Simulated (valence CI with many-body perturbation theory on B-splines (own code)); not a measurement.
Ac LXXXII: key properties

Calculated by relativistic CI+MBPT: six valence electrons over a frozen Dirac-Fock core [He], a basis of 9 s, 9 p, 8 d, 6 f, 3 g, 1 h functions for each j, with the one-electron correlation potential Σ1 (screened to all orders), the two-electron term Σ2, the three-electron term Σ3, Breit, model QED; selected single and double excitations, second order for the rest, scaled by the run's own slope (own B-spline code, finite nucleus).

No measured spectrum was set against this ion. As an estimate, large intervals hold to a few tenths of a per cent, small ones and those within an open d or f shell to about a per cent. Among the levels kept, up to 1900 cm⁻¹ of a level comes from second order outside the variational space, and about a tenth of that is noise between levels of different J, which matters for small intervals.

Levels are named by their leading jj configuration (3d3/2^4 stands for four electrons in 3d with j = 3/2), which in mixed levels can hold well under half, so a name can repeat and another be missing.

Rates and lifetimes use the calculated energies. Strong lines usually hold to 10 to 20 %, long lifetimes can be off by a factor of two.

(1) What is the ground level?

(2) Name the longest-lived excited levels whose lifetime is computed, and their main decay.

(3) Among levels below 1227.5 Ry, which E1 lines absorb most strongly from the ground level?

(4) Where does the other parity begin?

(5) What are the static dipole polarisabilities of the lowest levels?

Results:

(1) (2s^2 2p1/2^2 2p3/2^2) J=2, composition 67 % 2s2.2p4 3P + 33 % 2s2.2p4 1D, g = 1.285.

(2) (2s^2 2p1/2^2 2p3/2^2) J=0 at 6.0 Ry lives 6.33 ms, mostly by E2 to (2s^2 2p1/2^2 2p3/2^2) J=2; (2s^2 2p1/2 2p3/2^3) J=2 at 247.7 Ry lives 5.91 ps, mostly by M1 to (2s^2 2p1/2^2 2p3/2^2) J=2; (2s^2 2p1/2 2p3/2^3) J=1 at 246.4 Ry lives 2.62 ps, mostly by M1 to (2s^2 2p1/2^2 2p3/2^2) J=2.

(3) to (2s^2 2p1/2^2 2p3/2 3d5/2) J=3 at 0.08844 nm, f = 0.821; to (2s^2 2p1/2^2 2p3/2 3d5/2) J=2 at 0.08855 nm, f = 0.261; to (2s 2p1/2^2 2p3/2^2 3p1/2) J=3 at 0.07530 nm, f = 0.134.

(4) At (2s 2p1/2^2 2p3/2^3) J=2, 286.8 Ry.

(5) (2s^2 2p1/2^2 2p3/2^2) J=2 2.11e-05 (tensor 1.9e-07); (2s^2 2p1/2^2 2p3/2^2) J=0 2.09e-05 bohr³, of which the core gives 8.67e-08.

Run time: the run behind this took 4 min on one thread of Intel Xeon at 2.3 GHz. The host was shared with other jobs, which can slow a run.
